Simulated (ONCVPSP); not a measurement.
**PBE ONCV dataset for Ir (Z = 77), scalar-relativistic all-electron reference.**

The input file (ONCVPSP 4.0.1):

```
# ATOM AND REFERENCE CONFIGURATION
# atsym  z   nc   nv     iexc    psfile
  Ir 77.00   12    3        4      upf
#
#   n    l    f
    1    0    2.00
    2    0    2.00
    2    1    6.00
    3    0    2.00
    3    1    6.00
    3    2   10.00
    4    0    2.00
    4    1    6.00
    4    2   10.00
    4    3   14.00
    5    0    2.00
    5    1    6.00
    5    2    7.00
    6    0    1.00
    6    1    1.00
#
# PSEUDOPOTENTIAL AND OPTIMIZATION
# lmax
    2
#
#   l,   rc,      ep,       ncon, nbas, qcut
    0    1.90    0.00    3    5    3.30
    1    3.10    0.00    4    7    2.10
    2    1.50    0.00    4    9    7.50
#
# LOCAL POTENTIAL
# lloc, lpopt,  rc(5),   dvloc0
    4    5    1.05    1.00
#
# VANDERBILT-KLEINMAN-BYLANDER PROJECTORs
# l, nproj, debl
    0    2    0.70
    1    2    3.40
    2    2    0.60
#
# MODEL CORE CHARGE
# icmod, fcfact, rcfact
    3    3.00    1.30
#
# LOG DERIVATIVE ANALYSIS
# epsh1, epsh2, depsh
   -2.00    5.00    0.02
#
# OUTPUT GRID
# rlmax, drl
    6.00    0.01
#
# TEST CONFIGURATIONS
# ncnf
    4
# nvcnf
#   n    l    f
    3
    5    2    7.00
    6    0    2.00
    6    1    0.00
#
    3
    5    2    7.00
    6    0    1.00
    6    1    0.00
#
    3
    5    2    7.00
    6    0    0.00
    6    1    0.00
#
    3
    5    2    7.00
    6    0    0.00
    6    1    2.00
#
```

Command:

```bash
oncvpsp.x < Ir.dat > Ir.out
```

Output (shortened: citation, most of the input echo, consistency checks and plot data are left out):

```
ONCVPSP  (Optimized Norm-Conservinng Vanderbilt PSeudopotential)
scalar-relativistic version 4.0.1

test_data: must have ncon+3 <= nbas <= ncon+5, l=   0
 for nproj=2
ERROR: test_data found   1 ERROR; stopping
```

The run stopped because the input breaks a rule of the program on the basis size: nbas must lie between ncon + 3 and ncon + 5.

The run took about 0.01 s on one core of a shared server CPU.
